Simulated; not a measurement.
The numbers below are computed, except where a source is named.
At4+, configuration [Hg] 6p1 (the NIST ground configuration). Code: a radial shooting solver on a logarithmic mesh with Libxc functionals. Model: Dirac Kohn-Sham, LB94 model potential, spin-unpolarised, spherical densities, finite nucleus; open shells fill j = l - 1/2 first; Fermi nuclear charge, rms radius 5.5391 fm.

Unscreened Slater integrals over Kohn-Sham orbitals (cm^-1). Large and small components are both included. Empty in this configuration: 6p3/2.

F0(6p1/2,6p1/2): 98524
F0(6p1/2,6s1/2): 103690
G1(6p1/2,6s1/2): 70979
F0(6p1/2,5d5/2): 117410
G3(6p1/2,5d5/2): 16812
F0(6p1/2,5d3/2): 118030
G1(6p1/2,5d3/2): 17919
F0(6p1/2,6p3/2): 93849
G2(6p1/2,6p3/2): 49974
F0(6s1/2,6s1/2): 110130
F0(6s1/2,5d5/2): 128360
G2(6s1/2,5d5/2): 27023
F0(6s1/2,5d3/2): 129180
G2(6s1/2,5d3/2): 24684
F0(6s1/2,6p3/2): 97996
G1(6s1/2,6p3/2): 59798
F0(5d5/2,5d5/2): 176140
F2(5d5/2,5d5/2): 93035
F4(5d5/2,5d5/2): 62709
F0(5d5/2,5d3/2): 178850
F2(5d5/2,5d3/2): 94324
G2(5d5/2,5d3/2): 94132
G4(5d5/2,5d3/2): 63470
F0(5d5/2,6p3/2): 108760
F2(5d5/2,6p3/2): 37347
G1(5d5/2,6p3/2): 12849
G3(5d5/2,6p3/2): 11839
F0(5d3/2,5d3/2): 181720
F2(5d3/2,5d3/2): 95873
F0(5d3/2,6p3/2): 109270
F2(5d3/2,6p3/2): 36322
G1(5d3/2,6p3/2): 11581
G3(5d3/2,6p3/2): 10954
F0(6p3/2,6p3/2): 90019
F2(6p3/2,6p3/2): 49764

The calculation behind this took 0.3 s of wall time on one thread (processor not recorded).
